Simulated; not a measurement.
Born–Oppenheimer molecular dynamics of C₂H₇BClN (12 atoms, charge 0, multiplicity 1). It starts from a relaxed structure.

Method: RKS B3LYP-D4/STO-3G.

- ensemble: NVT, Nosé–Hoover chain
- time step: 0.5 fs
- steps asked: 250
- set temperature: 100 K
- thermostat: time constant 300 fs, chain length 1
- seed: 685214

Frames 1 fs apart, positions in Å, forces in eV/Å.

Velocities at 85.0 fs (Å/ps):

```
C 2.02 -1.10 1.73
C 4.73 -0.34 -3.29
Cl -0.75 0.67 0.61
B -0.28 -1.60 -2.21
N -1.56 0.06 0.85
H -9.76 2.07 4.67
H 2.26 -0.45 -0.07
H -5.41 -5.75 0.03
H -0.53 2.19 -6.23
H -9.10 2.62 1.98
H -9.04 3.73 6.06
H 1.92 5.56 2.48
```

```xyz
12
Properties=species:S:1:pos:R:3:forces:R:3 time_fs=85.0 energy_less_start_eV=0.071 T=47
C -1.407 0.533 0.696 -0.32 0.14 0.36
C 0.038 0.642 0.165 -0.29 -0.18 -0.21
Cl 1.154 1.306 1.524 -0.09 0.04 -0.22
B 0.587 -0.816 -0.161 0.44 0.57 -0.30
N 1.299 -1.019 -1.329 0.05 -0.99 0.19
H -1.799 1.501 1.032 -0.07 0.24 -0.02
H -2.071 0.144 -0.098 0.14 -0.01 0.14
H -1.416 -0.149 1.558 -0.20 -0.11 -0.06
H 0.070 1.371 -0.675 0.28 -0.07 0.25
H 0.388 -1.676 0.601 0.10 -0.21 -0.04
H 1.707 -1.952 -1.578 -0.12 0.37 -0.05
H 1.476 -0.303 -2.058 0.07 0.21 -0.06
12
Properties=species:S:1:pos:R:3:forces:R:3 time_fs=86.0 energy_less_start_eV=0.072 T=46
C -1.405 0.532 0.698 -0.44 0.35 0.39
C 0.043 0.642 0.161 -0.46 -0.08 -0.12
Cl 1.153 1.306 1.525 -0.06 0.04 -0.23
B 0.587 -0.818 -0.163 0.33 0.60 -0.10
N 1.297 -1.019 -1.328 -0.01 -0.52 0.05
H -1.809 1.504 1.036 0.11 -0.04 -0.11
H -2.068 0.143 -0.097 0.13 -0.01 0.12
H -1.423 -0.155 1.557 -0.13 -0.05 -0.10
H 0.070 1.373 -0.680 0.29 -0.13 0.33
H 0.380 -1.675 0.603 0.13 -0.18 -0.10
H 1.697 -1.947 -1.572 0.07 0.01 -0.20
H 1.478 -0.297 -2.056 0.05 0.03 0.08
12
Properties=species:S:1:pos:R:3:forces:R:3 time_fs=87.0 energy_less_start_eV=0.080 T=41
C -1.404 0.532 0.700 -0.50 0.52 0.40
C 0.047 0.641 0.158 -0.61 -0.05 0.07
Cl 1.153 1.307 1.526 -0.04 0.04 -0.25
B 0.587 -0.818 -0.166 0.20 0.57 0.12
N 1.296 -1.020 -1.327 -0.05 -0.03 -0.12
H -1.818 1.506 1.040 0.26 -0.27 -0.19
H -2.064 0.143 -0.096 0.09 -0.02 0.06
H -1.430 -0.162 1.556 -0.06 0.01 -0.11
H 0.074 1.374 -0.682 0.27 -0.12 0.31
H 0.372 -1.675 0.604 0.16 -0.13 -0.17
H 1.688 -1.942 -1.568 0.25 -0.37 -0.34
H 1.480 -0.290 -2.053 0.02 -0.15 0.22
12
Properties=species:S:1:pos:R:3:forces:R:3 time_fs=88.0 energy_less_start_eV=0.087 T=35
C -1.403 0.531 0.703 -0.48 0.58 0.34
C 0.051 0.641 0.155 -0.74 -0.08 0.33
Cl 1.152 1.308 1.526 -0.02 0.03 -0.25
B 0.587 -0.819 -0.168 0.09 0.50 0.34
N 1.294 -1.020 -1.327 -0.02 0.20 -0.27
H -1.824 1.506 1.042 0.34 -0.36 -0.21
H -2.059 0.142 -0.093 0.03 -0.03 -0.02
H -1.438 -0.169 1.554 0.02 0.06 -0.10
H 0.080 1.373 -0.681 0.25 -0.05 0.21
H 0.366 -1.676 0.603 0.18 -0.07 -0.24
H 1.682 -1.940 -1.568 0.34 -0.54 -0.40
H 1.483 -0.285 -2.048 0.01 -0.24 0.26
12
Properties=species:S:1:pos:R:3:forces:R:3 time_fs=89.0 energy_less_start_eV=0.087 T=35
C -1.402 0.531 0.706 -0.39 0.49 0.19
C 0.054 0.640 0.151 -0.83 -0.14 0.64
Cl 1.151 1.308 1.526 0.00 0.02 -0.25
B 0.588 -0.819 -0.170 -0.01 0.42 0.51
N 1.293 -1.021 -1.326 0.11 0.02 -0.39
H -1.827 1.503 1.041 0.34 -0.28 -0.16
H -2.054 0.141 -0.091 -0.03 -0.03 -0.09
H -1.446 -0.175 1.551 0.09 0.08 -0.06
H 0.089 1.372 -0.678 0.21 0.06 0.07
H 0.362 -1.678 0.600 0.19 -0.02 -0.26
H 1.679 -1.944 -1.571 0.29 -0.41 -0.37
H 1.486 -0.282 -2.040 0.03 -0.21 0.19
12
Properties=species:S:1:pos:R:3:forces:R:3 time_fs=90.0 energy_less_start_eV=0.085 T=37
C -1.401 0.532 0.709 -0.24 0.26 -0.07
C 0.057 0.640 0.149 -0.89 -0.19 0.91
Cl 1.150 1.309 1.527 0.03 0.01 -0.25
B 0.588 -0.818 -0.172 -0.07 0.34 0.61
N 1.291 -1.021 -1.325 0.30 -0.46 -0.47
H -1.828 1.497 1.039 0.26 -0.06 -0.07
H -2.049 0.140 -0.090 -0.07 -0.02 -0.13
H -1.453 -0.180 1.547 0.15 0.09 0.00
H 0.099 1.372 -0.674 0.15 0.16 -0.06
H 0.360 -1.680 0.594 0.18 -0.01 -0.25
H 1.678 -1.951 -1.578 0.13 -0.04 -0.26
H 1.490 -0.281 -2.031 0.07 -0.08 0.03
12
Properties=species:S:1:pos:R:3:forces:R:3 time_fs=91.0 energy_less_start_eV=0.087 T=35
C -1.401 0.533 0.711 -0.09 -0.04 -0.38
C 0.059 0.639 0.147 -0.91 -0.19 1.10
Cl 1.150 1.310 1.527 0.05 0.00 -0.23
B 0.588 -0.817 -0.173 -0.09 0.26 0.62
N 1.290 -1.022 -1.325 0.48 -0.96 -0.52
H -1.825 1.491 1.037 0.14 0.23 0.05
H -2.045 0.138 -0.090 -0.09 0.02 -0.12
H -1.459 -0.184 1.543 0.20 0.09 0.07
H 0.111 1.373 -0.671 0.09 0.20 -0.13
H 0.360 -1.683 0.586 0.15 -0.03 -0.19
H 1.679 -1.958 -1.587 -0.04 0.34 -0.11
H 1.494 -0.281 -2.021 0.12 0.08 -0.16
12
Properties=species:S:1:pos:R:3:forces:R:3 time_fs=92.0 energy_less_start_eV=0.093 T=31
C -1.401 0.533 0.714 0.03 -0.30 -0.67
C 0.060 0.638 0.146 -0.89 -0.10 1.17
Cl 1.149 1.311 1.527 0.07 -0.01 -0.20
B 0.589 -0.816 -0.173 -0.07 0.19 0.55
N 1.289 -1.024 -1.326 0.58 -1.20 -0.57
H -1.821 1.487 1.035 0.02 0.47 0.15
H -2.041 0.137 -0.091 -0.08 0.06 -0.08
H -1.462 -0.188 1.540 0.23 0.08 0.13
H 0.124 1.376 -0.669 0.01 0.15 -0.12
H 0.361 -1.685 0.576 0.11 -0.08 -0.09
H 1.679 -1.962 -1.597 -0.15 0.56 0.00
H 1.499 -0.280 -2.013 0.15 0.18 -0.27
12
Properties=species:S:1:pos:R:3:forces:R:3 time_fs=93.0 energy_less_start_eV=0.092 T=32
C -1.401 0.534 0.716 0.06 -0.40 -0.88
C 0.060 0.637 0.146 -0.82 0.05 1.12
Cl 1.148 1.311 1.527 0.09 -0.02 -0.16
B 0.589 -0.815 -0.173 -0.01 0.10 0.41
N 1.288 -1.026 -1.326 0.58 -1.04 -0.62
H -1.817 1.487 1.034 -0.03 0.54 0.19
H -2.038 0.136 -0.093 -0.07 0.10 -0.03
H -1.464 -0.191 1.538 0.24 0.08 0.17
H 0.137 1.380 -0.668 -0.08 0.03 -0.03
H 0.363 -1.689 0.566 0.06 -0.13 0.02
H 1.678 -1.961 -1.607 -0.16 0.52 0.05
H 1.506 -0.277 -2.007 0.13 0.16 -0.25
12
Properties=species:S:1:pos:R:3:forces:R:3 time_fs=94.0 energy_less_start_eV=0.086 T=36
C -1.401 0.534 0.717 0.02 -0.29 -0.94
C 0.060 0.636 0.147 -0.72 0.22 1.01
Cl 1.147 1.312 1.527 0.11 -0.03 -0.12
B 0.589 -0.814 -0.173 0.08 -0.01 0.24
N 1.288 -1.029 -1.327 0.50 -0.50 -0.66
H -1.813 1.492 1.036 -0.01 0.40 0.16
H -2.036 0.137 -0.095 -0.07 0.14 0.03
H -1.463 -0.193 1.538 0.23 0.10 0.18
H 0.149 1.385 -0.667 -0.16 -0.12 0.09
H 0.365 -1.694 0.555 0.01 -0.17 0.11
H 1.676 -1.956 -1.617 -0.07 0.23 0.03
H 1.514 -0.273 -2.004 0.07 0.02 -0.13
12
Properties=species:S:1:pos:R:3:forces:R:3 time_fs=95.0 energy_less_start_eV=0.082 T=39
C -1.400 0.534 0.718 -0.08 -0.03 -0.86
C 0.059 0.635 0.148 -0.59 0.35 0.87
Cl 1.147 1.313 1.528 0.13 -0.04 -0.08
B 0.590 -0.812 -0.172 0.17 -0.16 0.08
N 1.288 -1.032 -1.329 0.36 0.21 -0.66
H -1.810 1.501 1.038 0.07 0.11 0.08
H -2.035 0.138 -0.097 -0.08 0.15 0.06
H -1.460 -0.194 1.539 0.21 0.13 0.14
H 0.160 1.388 -0.666 -0.24 -0.24 0.18
H 0.368 -1.700 0.546 -0.02 -0.16 0.17
H 1.672 -1.948 -1.627 0.08 -0.19 -0.03
H 1.522 -0.269 -2.002 0.00 -0.15 0.03
12
Properties=species:S:1:pos:R:3:forces:R:3 time_fs=96.0 energy_less_start_eV=0.084 T=38
C -1.400 0.534 0.718 -0.16 0.28 -0.68
C 0.057 0.634 0.151 -0.45 0.40 0.77
Cl 1.146 1.313 1.528 0.14 -0.04 -0.03
B 0.590 -0.811 -0.171 0.25 -0.34 -0.05
N 1.288 -1.036 -1.331 0.23 0.79 -0.59
H -1.805 1.512 1.042 0.16 -0.21 -0.02
H -2.034 0.141 -0.098 -0.11 0.13 0.07
H -1.456 -0.194 1.542 0.17 0.17 0.08
H 0.168 1.390 -0.662 -0.30 -0.29 0.21
H 0.371 -1.708 0.538 -0.04 -0.10 0.18
H 1.670 -1.942 -1.637 0.19 -0.54 -0.08
H 1.531 -0.266 -1.999 -0.06 -0.26 0.13
```

Of the whole run (125 fs, mean temperature of the second half 51 K): The conserved energy stayed within 0.041 meV per atom of its start (net change 0.017 meV per atom), so the integration is sound. The mean temperature of the second half is 49 % below the set value. A run of 0.12 ps of so small a system gives no equilibrium averages. Limits of this set-up: minimal basis.

Time of the run: 7.5 min on 1 CPU thread of a shared host.
